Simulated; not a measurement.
Start from `FCC1=C(F)N1` and change one atom or group to get `FC1=C([SiH3])N1`.

PBE0-D4/def2-TZVP geometries, multiplicity 1. Each molecule was computed in one conformer, which needn't be the lowest.

```csv
property,`FCC1=C(F)N1`
HOMO–LUMO gap (PBE0/def2-TZVPP) / eV,6.25
HOMO energy (PBE/def2-TZVPP) / eV,-5.34
HOMO–LUMO gap (PBE/def2-TZVPP) / eV,3.93
size of the dipole moment (PBE/def2-TZVPP) / D,2.78
HOMO energy (B3LYP/def2-TZVPP) / eV,-6.45
LUMO energy (B3LYP/def2-TZVPP) / eV,-0.67
```

Give the same properties after the change, and the shifts. (Estimate.)

Computed: 
| property | `FC1=C([SiH3])N1` | shift |
| --- | --- | --- |
| HOMO–LUMO gap (PBE0/def2-TZVPP) / eV | 6.16 | -0.09 |
| HOMO energy (PBE/def2-TZVPP) / eV | -5.34 | 0.00 |
| HOMO–LUMO gap (PBE/def2-TZVPP) / eV | 3.95 | 0.02 |
| size of the dipole moment (PBE/def2-TZVPP) / D | 1.27 | -1.51 |
| HOMO energy (B3LYP/def2-TZVPP) / eV | -6.40 | 0.05 |
| LUMO energy (B3LYP/def2-TZVPP) / eV | -0.68 | -0.01 |

Dipoles are sizes alone; their direction can turn.

B3LYP here is the variant with VWN-RPA as its local correlation; programs differ in this.

Positive LUMOs are unbound, so they and the gaps depend on the basis.

Wall times of runs on species here (9 atoms): PBE0-D4/def2-TZVPP single point (2 runs), 2.3 to 3.7 s each on 2 to 4 threads; PBE0-D4/def2-TZVP relaxation (2 runs), 41 to 69 s each on 2 to 4 threads; PBE0-D4/def2-TZVP vibrational analysis, 3 min on 2 threads. They ran on Arm Neoverse V1 or Arm Neoverse V2. The hosts were shared, so the times are rough. The program was a development build.
